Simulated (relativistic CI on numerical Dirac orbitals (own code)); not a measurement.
Es⁴⁹⁺: sensitivity of the levels to the model

Base calculation: Dirac-Coulomb-Breit CI, KLI orbitals optimised for each configuration, a model potential for QED, unscaled Slater integrals.

Configuration list (outside the closed core [Ar] 3d10): 4s2 4p6 4d10 4f4, 4s2 4p6 4d10 4f3 5s, 4s2 4p5 4d10 4f5, 4s2 4p6 4d10 4f2 5s2, 4s 4p6 4d10 4f5, 4s2 4p6 4d10 4f2 5s 5p, 4s2 4p6 4d10 4f3 5d, 4s2 4p6 4d10 4f2 5p2, 4s2 4p6 4d9 4f3 5s2, 4s2 4p6 4d10 4f3 6s. Levels of other configurations are missing.

Variants: (1) valence Slater integrals scaled by 0.9; (2) QED terms removed; (3) only the first configuration. Shifts of the energy above 4s2 4p6 4d10 4f4 5I_4, in cm⁻¹, for the lowest level and the first level of each name with at least 55 % of one term (blank where a level changes its place among those of its configuration and J or its character, or is not in the variant):

```
                Level    Base    Δ(1)   Δ(2)   Δ(3)
4s2 4p6 4d10 4f4 5I_4       0       0      0      0
4s2 4p6 4d10 4f4 5I_5  141794   +3096   -573   -374
4s2 4p6 4d10 4f4 3P_0  164465  -15727     +1  +2582
4s2 4p6 4d10 4f4 5F_1  185175   -1336   -554   +727
4s2 4p6 4d10 4f4 5D_1  296265  -11514   -572  +2796
4s2 4p6 4d10 4f4 5F_2  366407   -2414  -1114   +694
4s2 4p6 4d10 4f4 3P_1  378776   -3232  -1129  +1373
4s2 4p6 4d10 4f4 3M_9  383791   -4940  -1133   -516
4s2 4p6 4d10 4f4 3L_8  387188   -4742  -1145   -205
4s2 4p6 4d10 4f4 5D_0  483453  -13028  -1130  +4052
4s2 4p6 4d10 4f4 3K_7  485334  -13365  -1192  +2312
```

At this charge energies of transitions that change n are usually good to better than 1 %, and those within a shell (Δn = 0) to a few per cent.

Ionisation energy from the two ground configurations alone: base 2629.63 eV. The NIST ASD value (theoretical) is 2580 eV.

LS names give the leading component of a level, which can be under half, so a name can repeat, a term be missing and a line seem to break the LS rules.

Run times: 4 timed runs behind this took 0.08 to 1.3 s of wall time each, on one thread (processor not recorded).
